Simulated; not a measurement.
Question: The mean radii <r> (bohr) of the occupied orbitals of an atom or ion are listed with their occupations. Method: non-relativistic Kohn-Sham, LDA (Slater exchange, Perdew-Wang correlation), spin-unpolarised, spherical densities, point nucleus; computed with a radial shooting solver on a logarithmic mesh with Libxc functionals.

orbital  occ.      <r>
1s          2  0.01527
2s          2  0.06374
2p          6  0.05369
3s          2   0.1578
3p          6   0.1493
3d         10   0.1290
4s          2   0.3321
4p          6   0.3302
4d         10   0.3235
4f         14   0.3047
5s          2   0.6609
5p          6   0.6808
5d         10   0.7290
5f          4   0.8467
6s          2    1.253
6p          1    1.316

Name the element and its charge.

Answer: Z = 99, einsteinium, charge +14: Es14+ in [Hg] 5f4 6p1. The 1s radius gives Z: for a bare nucleus <r> = 1.5/Z, 0.01515 bohr for Z = 99, and screening makes it slightly larger (0.01527 here). The occupations add up to 85, and the charge is Z minus that.

The run behind this needed 0.14 s on one thread (processor not recorded).
